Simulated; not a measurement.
**Worked example: CBrF3 + C2HClF4 → CF4 + C2HBrClF3**

Species: CBrF3 (bromofluoroform) `FC(F)(F)Br`, singlet; C2HClF4 `FC(Cl)C(F)(F)F`, singlet; CF4 (tetrafluoromethane) `FC(F)(F)F`, singlet; C2HBrClF3 (1-bromo-2-chloro-1,1,2-trifluoroethane) `FC(Cl)C(F)(F)Br`, singlet. The partners trade Br for F; both sit on C, so the bond types are kept.

Shapes, held fixed at every level: PBE0-D4/def2-TZVP. Flexible molecules stand in one conformer, not always the lowest. Programs: an electronic-structure code. The zero-point and thermal change to 298 K, harmonic and unscaled (PBE0-D4/def2-TZVP), is +0.3 kJ/mol.

At CCSD(T)/def2-TZVPP; 1 Eh = 2625.50 kJ/mol:

| species | energy (Eh) |
| --- | --- |
| CBrF3 | -2909.963939 |
| C2HClF4 | -935.364824 |
| CF4 | -437.019276 |
| C2HBrClF3 | -3408.315117 |

**Question.** Work out ΔH(298 K) of the reaction at this level.

**Answer.** 
1. Products less reactants: (-437.019276) + (-3408.315117) − [(-2909.963939) + (-935.364824)] = -0.005630 Eh = -14.8 kJ/mol.
2. With the thermal change: -14.8 + (+0.3) = -14.5 kJ/mol.

Other levels give -20.3 (MP2/def2-SVP) to -8.4 kJ/mol (PBE-D4/def2-TZVPP). No measured value is set beside it here. Relativity is left out for Br. Outer-core shells of Br are correlated in most correlated rows, in sets that cover them unevenly.

Time and hardware: 24 timed runs behind this (inputs of 5 to 8 atoms) took 1.1 s to 4 min of wall time each (median 5.4 s), on 2 to 4 threads of various AMD EPYC, Arm Neoverse and Intel Xeon processors (where recorded), plus one NVIDIA H100 GPU for 3 of the runs. Some hosts and some GPUs were shared, and the program was a development build.
